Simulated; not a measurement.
A short molecular-dynamics run on InMe2(NH2) (C2H8InN).

```yaml
crystal:
  periodic: [false, false, false]
  atoms:
    - {symbol: In, position_ang: [-0.032694, -0.050252, 0.004945]}
    - {symbol: C, position_ang: [2.108565, -0.366362, -0.027118]}
    - {symbol: H, position_ang: [2.333096, -1.429469, -0.197318]}
    - {symbol: H, position_ang: [2.547640, -0.063476, 0.936123]}
    - {symbol: H, position_ang: [2.582007, 0.231842, -0.819971]}
    - {symbol: C, position_ang: [-1.231637, 1.751637, -0.036627]}
    - {symbol: H, position_ang: [-2.269607, 1.524445, 0.247640]}
    - {symbol: H, position_ang: [-1.231229, 2.175077, -1.053237]}
    - {symbol: H, position_ang: [-0.829460, 2.512040, 0.649307]}
    - {symbol: N, position_ang: [-1.119027, -1.768045, 0.088786]}
    - {symbol: H, position_ang: [-0.724683, -2.703851, 0.087189]}
    - {symbol: H, position_ang: [-2.132982, -1.813606, 0.120281]}
basis:
  gaussian: {orbitals: def2-SVP}
hamiltonian: {xc: {name: BLYP}, dispersion: d4}
md: {timestep: 1 fs, n_steps: 15, ensemble: nve, temperature: 300, initial_velocities: maxwell_boltzmann, seed: 467}
scf: {omitted_lower_state_checks: [starts]}
```

```sh
$ dft run in.yaml --threads 4 --pin off --events-out ev --progress --plain --max-ram 3916MiB
```

```json
{"step": "0", "time (fs)": "0.0", "potential energy (eV)": "-8862.3009", "kinetic (eV)": "0.3878", "T (K)": "300", "conserved (eV)": "-8861.9131"}
{"step": "1", "time (fs)": "1.0", "potential energy (eV)": "-8862.2759", "kinetic (eV)": "0.3648", "T (K)": "282", "conserved (eV)": "-8861.9111"}
{"step": "2", "time (fs)": "2.0", "potential energy (eV)": "-8862.2070", "kinetic (eV)": "0.3002", "T (K)": "232", "conserved (eV)": "-8861.9068"}
{"step": "3", "time (fs)": "3.0", "potential energy (eV)": "-8862.1574", "kinetic (eV)": "0.2525", "T (K)": "195", "conserved (eV)": "-8861.9050"}
{"step": "4", "time (fs)": "4.0", "potential energy (eV)": "-8862.1564", "kinetic (eV)": "0.2497", "T (K)": "193", "conserved (eV)": "-8861.9066"}
{"step": "5", "time (fs)": "5.0", "potential energy (eV)": "-8862.1793", "kinetic (eV)": "0.2691", "T (K)": "208", "conserved (eV)": "-8861.9102"}
{"step": "6", "time (fs)": "6.0", "potential energy (eV)": "-8862.1743", "kinetic (eV)": "0.2627", "T (K)": "203", "conserved (eV)": "-8861.9116"}
{"step": "7", "time (fs)": "7.0", "potential energy (eV)": "-8862.1244", "kinetic (eV)": "0.2162", "T (K)": "167", "conserved (eV)": "-8861.9082"}
{"step": "8", "time (fs)": "8.0", "potential energy (eV)": "-8862.0788", "kinetic (eV)": "0.1736", "T (K)": "134", "conserved (eV)": "-8861.9052"}
{"step": "9", "time (fs)": "9.0", "potential energy (eV)": "-8862.0805", "kinetic (eV)": "0.1735", "T (K)": "134", "conserved (eV)": "-8861.9070"}
{"step": "10", "time (fs)": "10.0", "potential energy (eV)": "-8862.1046", "kinetic (eV)": "0.1947", "T (K)": "151", "conserved (eV)": "-8861.9099"}
{"step": "11", "time (fs)": "11.0", "potential energy (eV)": "-8862.1077", "kinetic (eV)": "0.1976", "T (K)": "153", "conserved (eV)": "-8861.9100"}
{"step": "12", "time (fs)": "12.0", "potential energy (eV)": "-8862.0854", "kinetic (eV)": "0.1773", "T (K)": "137", "conserved (eV)": "-8861.9081"}
{"step": "13", "time (fs)": "13.0", "potential energy (eV)": "-8862.0648", "kinetic (eV)": "0.1580", "T (K)": "122", "conserved (eV)": "-8861.9068"}
{"step": "14", "time (fs)": "14.0", "potential energy (eV)": "-8862.0653", "kinetic (eV)": "0.1580", "T (K)": "122", "conserved (eV)": "-8861.9073"}
{"step": "15", "time (fs)": "15.0", "potential energy (eV)": "-8862.0813", "kinetic (eV)": "0.1732", "T (K)": "134", "conserved (eV)": "-8861.9081"}
```

Velocities are drawn at the set temperature; a run this short doesn't reach equilibrium.

In the def2 sets In takes a core potential; there is no spin–orbit coupling.

Frames (Å, forces in eV/Å):

```xyz
12
time=0.0 fs
In   -0.033   -0.050    0.005    0.108    0.170   -0.008
C     2.109   -0.366   -0.027    0.181   -0.046   -0.002
H     2.333   -1.429   -0.197    0.049   -0.227   -0.037
H     2.548   -0.063    0.936    0.079    0.067    0.209
H     2.582    0.232   -0.820    0.087    0.127   -0.176
C    -1.232    1.752   -0.037   -0.124    0.145   -0.006
H    -2.270    1.524    0.248   -0.220   -0.048    0.062
H    -1.231    2.175   -1.053    0.009    0.079   -0.216
H    -0.829    2.512    0.649    0.094    0.146    0.154
N    -1.119   -1.768    0.089   -0.046   -0.072    0.008
H    -0.725   -2.704    0.087    0.143   -0.329    0.000
H    -2.133   -1.814    0.120   -0.359   -0.012    0.013
12
time=1.0 fs
In   -0.033   -0.051    0.005    0.217    0.338    0.006
C     2.110   -0.367   -0.026    0.408    0.012   -0.497
H     2.340   -1.432   -0.219    0.005   -0.002    0.066
H     2.539   -0.067    0.941    0.121    0.023    0.270
H     2.605    0.245   -0.818   -0.174   -0.116    0.172
C    -1.232    1.747   -0.036   -0.136    0.663    0.738
H    -2.280    1.532    0.262    0.119   -0.002   -0.027
H    -1.236    2.143   -1.059   -0.006    0.189   -0.331
H    -0.819    2.543    0.651   -0.220   -0.482   -0.424
N    -1.117   -1.757    0.088   -1.236   -0.206    0.054
H    -0.711   -2.684    0.085    0.204   -0.514   -0.003
H    -2.155   -1.829    0.126    0.699    0.096   -0.024
12
time=2.0 fs
In   -0.034   -0.052    0.005    0.331    0.507    0.021
C     2.112   -0.367   -0.025    0.625    0.043   -0.815
H     2.348   -1.435   -0.239   -0.040    0.216    0.174
H     2.531   -0.070    0.948    0.126   -0.044    0.239
H     2.627    0.258   -0.814   -0.388   -0.302    0.430
C    -1.232    1.742   -0.036   -0.208    1.057    1.136
H    -2.290    1.540    0.276    0.408    0.028   -0.115
H    -1.240    2.112   -1.069   -0.023    0.241   -0.305
H    -0.811    2.570    0.649   -0.423   -0.912   -0.795
N    -1.115   -1.746    0.087   -1.926   -0.578    0.094
H    -0.696   -2.669    0.083    0.157   -0.460   -0.006
H    -2.170   -1.843    0.132    1.361    0.205   -0.056
12
time=3.0 fs
In   -0.034   -0.053    0.005    0.446    0.668    0.036
C     2.114   -0.367   -0.024    0.773    0.062   -0.896
H     2.355   -1.436   -0.258   -0.073    0.359    0.265
H     2.525   -0.074    0.958    0.095   -0.128    0.125
H     2.645    0.267   -0.805   -0.512   -0.384    0.546
C    -1.233    1.738   -0.034   -0.283    1.290    1.143
H    -2.296    1.547    0.289    0.574    0.028   -0.176
H    -1.245    2.084   -1.081   -0.041    0.236   -0.138
H    -0.806    2.587    0.639   -0.496   -1.099   -0.942
N    -1.115   -1.735    0.086   -2.014   -1.109    0.114
H    -0.679   -2.658    0.081    0.018   -0.203   -0.008
H    -2.173   -1.855    0.137    1.514    0.281   -0.070
12
time=4.0 fs
In   -0.034   -0.054    0.005    0.556    0.813    0.051
C     2.117   -0.367   -0.025    0.807    0.076   -0.752
H     2.361   -1.433   -0.274   -0.085    0.389    0.325
H     2.519   -0.079    0.969    0.044   -0.212   -0.032
H     2.657    0.273   -0.792   -0.528   -0.345    0.509
C    -1.234    1.736   -0.032   -0.328    1.331    0.819
H    -2.296    1.555    0.300    0.581   -0.004   -0.194
H    -1.250    2.058   -1.095   -0.058    0.197    0.113
H    -0.807    2.594    0.620   -0.440   -1.037   -0.877
N    -1.117   -1.726    0.085   -1.547   -1.620    0.106
H    -0.661   -2.649    0.079   -0.153    0.117   -0.010
H    -2.160   -1.864    0.142    1.151    0.295   -0.059
12
time=5.0 fs
In   -0.035   -0.055    0.005    0.654    0.939    0.066
C     2.121   -0.367   -0.026    0.703    0.076   -0.434
H     2.367   -1.427   -0.288   -0.075    0.297    0.343
H     2.514   -0.086    0.980   -0.005   -0.279   -0.179
H     2.665    0.275   -0.774   -0.435   -0.186    0.327
C    -1.235    1.734   -0.028   -0.344    1.131    0.256
H    -2.291    1.563    0.310    0.429   -0.063   -0.162
H    -1.255    2.033   -1.107   -0.073    0.153    0.359
H    -0.811    2.592    0.593   -0.251   -0.711   -0.615
N    -1.119   -1.717    0.085   -0.618   -1.935    0.064
H    -0.646   -2.639    0.077   -0.285    0.353   -0.011
H    -2.137   -1.871    0.146    0.298    0.225   -0.014
12
time=6.0 fs
In   -0.035   -0.055    0.005    0.738    1.051    0.080
C     2.125   -0.367   -0.027    0.463    0.048   -0.018
H     2.371   -1.418   -0.298   -0.042    0.103    0.316
H     2.509   -0.095    0.989   -0.036   -0.314   -0.272
H     2.669    0.276   -0.752   -0.248    0.072    0.037
C    -1.236    1.733   -0.025   -0.358    0.660   -0.442
H    -2.281    1.571    0.317    0.151   -0.139   -0.083
H    -1.261    2.011   -1.116   -0.087    0.124    0.523
H    -0.819    2.582    0.559    0.065   -0.124   -0.179
N    -1.122   -1.709    0.084    0.532   -1.968   -0.008
H    -0.633   -2.626    0.074   -0.333    0.411   -0.013
H    -2.111   -1.875    0.150   -0.845    0.076    0.060
12
time=7.0 fs
In   -0.035   -0.056    0.005    0.811    1.154    0.095
C     2.129   -0.367   -0.028    0.137   -0.005    0.389
H     2.376   -1.408   -0.305    0.003   -0.142    0.250
H     2.503   -0.108    0.995   -0.038   -0.312   -0.285
H     2.670    0.278   -0.731   -0.016    0.369   -0.288
C    -1.238    1.733   -0.022   -0.384   -0.002   -1.118
H    -2.271    1.577    0.324   -0.183   -0.212    0.027
H    -1.268    1.989   -1.120   -0.104    0.119    0.558
H    -0.825    2.571    0.524    0.454    0.619    0.334
N    -1.125   -1.703    0.083    1.343   -1.778   -0.077
H    -0.623   -2.609    0.072   -0.280    0.259   -0.016
H    -2.093   -1.879    0.155   -1.743   -0.069    0.131
12
time=8.0 fs
In   -0.035   -0.056    0.005    0.876    1.252    0.110
C     2.134   -0.367   -0.029   -0.175   -0.051    0.653
H     2.380   -1.399   -0.309    0.049   -0.364    0.162
H     2.497   -0.123    0.999   -0.011   -0.272   -0.211
H     2.672    0.283   -0.712    0.177    0.600   -0.537
C    -1.240    1.733   -0.020   -0.380   -0.580   -1.525
H    -2.261    1.581    0.332   -0.466   -0.261    0.138
H    -1.277    1.969   -1.119   -0.125    0.139    0.447
H    -0.827    2.567    0.493    0.763    1.224    0.726
N    -1.126   -1.699    0.083    1.202   -1.530   -0.087
H    -0.616   -2.589    0.069   -0.143   -0.072   -0.020
H    -2.092   -1.883    0.160   -1.765   -0.085    0.144
12
time=9.0 fs
In   -0.035   -0.057    0.005    0.937    1.341    0.123
C     2.138   -0.367   -0.030   -0.362   -0.052    0.662
H     2.385   -1.393   -0.312    0.078   -0.484    0.075
H     2.491   -0.141    1.000    0.040   -0.203   -0.068
H     2.674    0.293   -0.698    0.242    0.655   -0.600
C    -1.242    1.732   -0.019   -0.269   -0.720   -1.438
H    -2.257    1.583    0.340   -0.588   -0.264    0.212
H    -1.286    1.950   -1.113   -0.152    0.181    0.203
H    -0.822    2.574    0.468    0.805    1.326    0.794
N    -1.127   -1.695    0.082    0.154   -1.358   -0.021
H    -0.610   -2.570    0.067    0.018   -0.473   -0.024
H    -2.107   -1.888    0.167   -0.902    0.052    0.081
12
time=10.0 fs
In   -0.035   -0.057    0.005    0.989    1.408    0.136
C     2.143   -0.367   -0.029   -0.373    0.000    0.413
H     2.391   -1.393   -0.314    0.079   -0.452    0.007
H     2.485   -0.162    1.001    0.103   -0.117    0.103
H     2.680    0.310   -0.690    0.153    0.490   -0.454
C    -1.244    1.731   -0.019   -0.059   -0.334   -0.885
H    -2.258    1.582    0.351   -0.494   -0.216    0.221
H    -1.297    1.932   -1.106   -0.184    0.234   -0.115
H    -0.809    2.593    0.451    0.532    0.841    0.538
N    -1.128   -1.692    0.081   -1.081   -1.313    0.078
H    -0.604   -2.555    0.064    0.110   -0.770   -0.024
H    -2.131   -1.893    0.175    0.224    0.231   -0.018
12
time=11.0 fs
In   -0.035   -0.057    0.005    1.029    1.441    0.146
C     2.146   -0.367   -0.029   -0.244    0.066    0.033
H     2.397   -1.396   -0.317    0.052   -0.278   -0.033
H     2.481   -0.183    1.003    0.157   -0.031    0.243
H     2.686    0.332   -0.686   -0.034    0.170   -0.174
C    -1.247    1.729   -0.020    0.135    0.305   -0.161
H    -2.264    1.579    0.364   -0.223   -0.129    0.165
H    -1.309    1.917   -1.100   -0.214    0.282   -0.409
H    -0.791    2.621    0.439    0.094    0.069    0.157
N    -1.129   -1.690    0.080   -1.867   -1.432    0.156
H    -0.597   -2.548    0.060    0.051   -0.811   -0.019
H    -2.153   -1.896    0.183    1.064    0.348   -0.103
12
time=12.0 fs
In   -0.035   -0.057    0.005    1.051    1.433    0.154
C     2.150   -0.367   -0.029   -0.060    0.103   -0.295
H     2.404   -1.403   -0.319    0.006   -0.025   -0.052
H     2.478   -0.204    1.007    0.184    0.041    0.291
H     2.693    0.355   -0.684   -0.230   -0.184    0.123
C    -1.249    1.728   -0.021    0.224    0.884    0.401
H    -2.271    1.574    0.378    0.120   -0.027    0.069
H    -1.324    1.905   -1.097   -0.235    0.305   -0.561
H    -0.772    2.649    0.428   -0.319   -0.637   -0.161
N    -1.132   -1.689    0.080   -1.993   -1.682    0.184
H    -0.590   -2.549    0.057   -0.157   -0.581   -0.007
H    -2.165   -1.895    0.190    1.410    0.370   -0.146
12
time=13.0 fs
In   -0.035   -0.057    0.005    1.050    1.384    0.157
C     2.154   -0.366   -0.028    0.102    0.092   -0.438
H     2.411   -1.409   -0.322   -0.041    0.227   -0.065
H     2.476   -0.225    1.015    0.172    0.094    0.221
H     2.697    0.377   -0.681   -0.363   -0.467    0.346
C    -1.251    1.728   -0.022    0.211    1.256    0.619
H    -2.278    1.570    0.393    0.422    0.065   -0.028
H    -1.340    1.895   -1.100   -0.237    0.290   -0.501
H    -0.756    2.671    0.416   -0.606   -1.096   -0.340
N    -1.136   -1.689    0.079   -1.514   -1.924    0.153
H    -0.584   -2.555    0.053   -0.425   -0.216    0.009
H    -2.164   -1.890    0.195    1.230    0.295   -0.134
12
time=14.0 fs
In   -0.035   -0.057    0.005    1.024    1.299    0.156
C     2.157   -0.366   -0.029    0.189    0.035   -0.360
H     2.417   -1.414   -0.326   -0.077    0.409   -0.083
H     2.476   -0.246    1.024    0.129    0.132    0.054
H     2.697    0.394   -0.674   -0.400   -0.618    0.450
C    -1.253    1.728   -0.022    0.138    1.391    0.482
H    -2.281    1.566    0.408    0.606    0.133   -0.094
H    -1.360    1.888   -1.108   -0.213    0.240   -0.250
H    -0.746    2.683    0.401   -0.736   -1.267   -0.379
N    -1.141   -1.691    0.079   -0.563   -2.001    0.061
H    -0.582   -2.563    0.050   -0.642    0.110    0.025
H    -2.150   -1.883    0.199    0.545    0.138   -0.061
12
time=15.0 fs
In   -0.034   -0.057    0.005    0.976    1.190    0.150
C     2.161   -0.366   -0.029    0.170   -0.062   -0.099
H     2.423   -1.414   -0.330   -0.091    0.482   -0.116
H     2.478   -0.265    1.033    0.069    0.161   -0.152
H     2.694    0.405   -0.663   -0.336   -0.612    0.422
C    -1.255    1.730   -0.022    0.035    1.282    0.086
H    -2.278    1.563    0.422    0.640    0.166   -0.108
H    -1.381    1.884   -1.118   -0.167    0.171    0.090
H    -0.743    2.683    0.382   -0.702   -1.151   -0.292
N    -1.146   -1.694    0.078    0.637   -1.833   -0.080
H    -0.586   -2.571    0.047   -0.729    0.270    0.035
H    -2.132   -1.875    0.203   -0.503   -0.065    0.065
```

Hardware: 4 threads of Arm Neoverse V2 on a shared host. Wall time 17 s.
